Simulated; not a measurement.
Reaction (redistribution): `[SiH3]C1O[SiH2]1` + `CO[Si](F)(Cl)Cl` → `F[Si@@H]1O[C@H]1[SiH3]` + `CO[SiH](Cl)Cl`

Isolated molecules relaxed with PBE0-D4/def2-TZVP; ΔE leaves out vibrations. CCSD(T)/CBS is the MP2 limit (def2-TZVPP, def2-QZVPP) plus CCSD(T) − MP2 in def2-TZVPP, frozen cores. Functionals use def2-TZVPP. Each species was taken in one conformer, which may not be the lowest.

```tsv
level	ΔE (eV)
BLYP-D4	-0.03
r2SCAN0-D4	0.01
MP2/CBS(def2)	-0.03
CCSD/CBS(def2)	-0.01
```

(1) What does CCSD(T)/CBS give? (An estimate is asked.)

(2) What do rigid-rotor, harmonic-oscillator terms from PBE0-D4/def2-TZVP frequencies (298.15 K, 1 bar) make of the CCSD(T)/CBS value? (An estimate is asked.)

Largest T1 diagnostic among the species: 0.014.

Answers

(1) The program gave: -0.01 eV. The listed levels differ from it by -0.02, 0.02, -0.02, 0.00 eV.

(2) The program gave: ΔZPE = +0.02 eV, ΔH = 0.00 eV, ΔS = 2 J/(mol·K), ΔG = 0.00 eV.

At CCSD(T), def2-SVP lies +0.05 eV from the extrapolated value and def2-TZVPP +0.01 eV. Leaving LDA and LC-ωPBE aside and taking each functional with its dispersion term where it has one, the values, not all of them listed here, spread over 0.05 eV, from B2PLYP to B97M-V. LDA lies +0.04 eV from PBE without D4.

CCSD(T)/CBS has its own doubt, a few kJ/mol and more with outer-core shells, so smaller differences from it don't rank the levels.

Wall-clock times of runs on species here (9 to 10 atoms): BLYP-D4/def2-TZVPP single point (4 runs), 1.4 to 2.3 s each; CCSD(T)/def2-SVP single point (4 runs), 3.4 to 3.5 s each; MP2/def2-QZVPP single point (4 runs), 14 to 21 s each; PBE0-D4/def2-TZVP vibrational analysis (4 runs), 95 s to 2.3 min each. They ran on 2 to 4 threads of AMD EPYC 7B13 or Arm Neoverse V1 (where recorded). Some hosts were shared with other jobs. The program was a development build.
